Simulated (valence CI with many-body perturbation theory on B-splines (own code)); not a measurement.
## Questions on Rf XL

Calculated by relativistic CI+MBPT: five valence electrons over a frozen Dirac-Fock core [Kr] 4d10 4f14, radial functions for each j: 9 s, 9 p, 8 d, 6 f, 3 g, 1 h, with the one-electron correlation potential Σ1, the two-electron term Σ2, the three-electron term Σ3, Breit, model QED; selected CI, second order for the rest, scaled by the run's own slope (own B-spline code, finite nucleus).

The last digits are not significant, and no measured levels were compared; by estimate large intervals hold to a few tenths of a per cent, small ones and those within an open d or f shell to about a per cent. The list stops below the first excitations out of the core. The start configuration was taken from a lighter ion of the sequence.

Levels are named by their leading jj configuration (3d3/2^4 stands for four electrons in 3d with j = 3/2), which in mixed levels can hold well under half, so a name can repeat and another be missing.

Rates and lifetimes use the calculated energies. Strong lines usually hold to 10 to 20 %, long lifetimes can be off by a factor of two.

Task: What is the ground level?

Result: (5s^2 5p1/2^2 5p3/2) J=3/2, composition 49 % 5s²5p³ ²P° + 27 % 5s²5p³ ²D° + 24 % 5s²5p³ ⁴S°, g = 1.344.

Task: Among levels below 290.46 eV, which E1 lines absorb most strongly from the ground level?

Result: to (5s 5p1/2^2 5p3/2^2) J=3/2 at 4.729 nm, f = 0.563; to (5s^2 5p1/2^2 5d5/2) J=5/2 at 7.027 nm, f = 0.556; to (5s 5p1/2^2 5p3/2^2) J=5/2 at 4.965 nm, f = 0.199.

Task: What is the ionisation energy?

Result: 1458.1 eV.

Task: Where does the other parity begin?

Result: At (5s^2 5p1/2^2 5d3/2) J=3/2, 143.03 eV.

Task: How well does LS coupling describe the low levels?

Result: Among the lowest 9 levels the leading LS term, summed over configurations, holds 63 % on average. For single configurations the figures are 62 % in LS and 98 % in jj coupling. Terms mix most in the J = 5/2 level at 176.44 eV, where the leading one holds 35 %.

Cost: the run behind this needed 1.9 min of wall time on one thread of Arm Neoverse V1. The host was shared, so the time is rough.
